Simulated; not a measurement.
Ag4+, 43 electrons, occupied as [Ar] 3d10 4s2 4p4 4d7 5p2 (not the ground configuration). All-electron calculation, scalar-relativistic Kohn-Sham, r2SCAN, spin-unpolarised, spherical densities, finite nucleus; meta-GGA in the generalised Kohn-Sham scheme; Fermi nuclear charge, rms radius 4.5454 fm. Program: a radial shooting solver on a logarithmic mesh with Libxc functionals.

Local quantities along the radius. ELF = 1/(1 + alpha^2) is the electron localisation function; alpha = (tau - tau_W)/tau_unif compares the Pauli kinetic energy density with that of the uniform gas; r v_xc is r times the local exchange-correlation potential (hartree bohr, multiplicative part alone). tau is taken from the large components.

r (bohr)    ELF    alpha    r v_xc
0.001237  1.000  0.02245   -0.1048
0.001417  1.000  0.02247   -0.1124
0.001637  0.999  0.02263   -0.1217
0.001875  0.999  0.02293   -0.1320
0.002165  0.999  0.02344   -0.1445
0.002481  0.999  0.02411   -0.1580
0.002865  0.999  0.02507   -0.1741
0.003309  0.999  0.02633   -0.1923
0.003791  0.999  0.02787   -0.2114
0.004378  0.999  0.02996   -0.2339
0.005016  0.999  0.03249   -0.2574
0.005793  0.999  0.03594   -0.2846
0.006637  0.998  0.04018   -0.3125
0.007665  0.998  0.04609   -0.3443
0.008852  0.997  0.05405   -0.3783
0.01014   0.996  0.06427   -0.4123
0.01171   0.994  0.07934   -0.4501
0.01342   0.990  0.09959   -0.4872
0.0155    0.983   0.1309   -0.5280
0.01775   0.970   0.1753   -0.5682
0.0205    0.942   0.2472   -0.6119
0.02368   0.885   0.3602   -0.6507
0.02713   0.785   0.5239   -0.6627
0.03133   0.624   0.7764   -0.6198
0.0359    0.462    1.080   -0.5665
0.04146   0.345    1.379   -0.5878
0.0475    0.311    1.489   -0.6754
0.05485   0.357    1.343   -0.6972
0.06335   0.476    1.050   -0.8093
0.07258   0.611   0.7971   -0.9293
0.08382   0.718   0.6265    -1.010
0.09603   0.761   0.5608    -1.051
0.1109    0.740   0.5930    -1.080
0.1271    0.643   0.7449    -1.071
0.1467    0.467    1.068   -0.9773
0.1695    0.326    1.439   -0.9843
0.1942    0.314    1.478   -0.9224
0.2242    0.439    1.131    -1.172
0.2569    0.612   0.7961    -1.352
0.2967    0.736   0.5997    -1.444
0.3399    0.772   0.5441    -1.421
0.3925    0.724   0.6171    -1.396
0.4533    0.539   0.9244    -1.186
0.5194    0.281    1.599   -0.9547
0.5998    0.182    2.123    -1.011
0.6872    0.300    1.528    -1.012
0.7936    0.564   0.8790    -1.329
0.9093    0.686   0.6758    -1.338
1.05      0.673   0.6965    -1.329
1.213     0.554   0.8970    -1.214
1.389     0.368    1.310   -0.9824
1.605     0.196    2.028   -0.8464
1.838     0.130    2.589   -0.7850
2.123     0.147    2.409   -0.8193
2.432     0.219    1.887   -0.8431
2.809     0.277    1.614   -0.7746
3.244     0.237    1.796   -0.5546
3.717     0.132    2.565   -0.2046
4.293     0.042    4.801   -0.1790
4.918     0.008    10.93   -0.1464
5.68      0.001    33.69  -0.08536
6.507     0.000    126.5  -0.03760

On this mesh the ELF has minima near r = 0.047, 0.19, 0.60, 1.8 bohr, which separate the shells, and maxima near 0.096 (0.76), 0.34 (0.77), 0.91 (0.69), 2.8 (0.28).

Cost: the calculation behind this took 0.14 s of wall time on one thread of Arm Neoverse N1. The host was shared with other jobs, which can slow a run.
